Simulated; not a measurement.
Question: Charge is removed step by step from the 3p down level of Fe3+, starting from [Ne] 3s2 3p(up 3, down 3) 3d5. Calculated with a radial shooting solver on a logarithmic mesh with Libxc functionals: scalar-relativistic Kohn-Sham, BLYP, spin-polarised, spherical densities, point nucleus; open shells are filled with parallel spins first. At the starting occupation the eigenvalue is -93.007 eV. Estimate the energy to remove one whole electron from this level, the eigenvalue at the end, and how far E(n) bends from a straight line.

Answer: Delta-SCF 103.06 eV; final eigenvalue -113.43 eV; the deviation from the straight line is -2.554 eV at 0.5 electron removed, the largest on the grid computed. Slater's transition state (half an electron removed) gives 103.02 eV. Integrating minus the eigenvalue over the occupation (Janak's theorem) gives 103.09 eV. In this scalar-relativistic scheme the density is built from large components alone, so the theorem holds only approximately. The mean slope of the eigenvalue, de/dn, is 20.4 eV per electron.

Timing: 5 timed runs behind this took 0.14 to 0.16 s of wall time each (median 0.15 s), on one thread (processor not recorded).
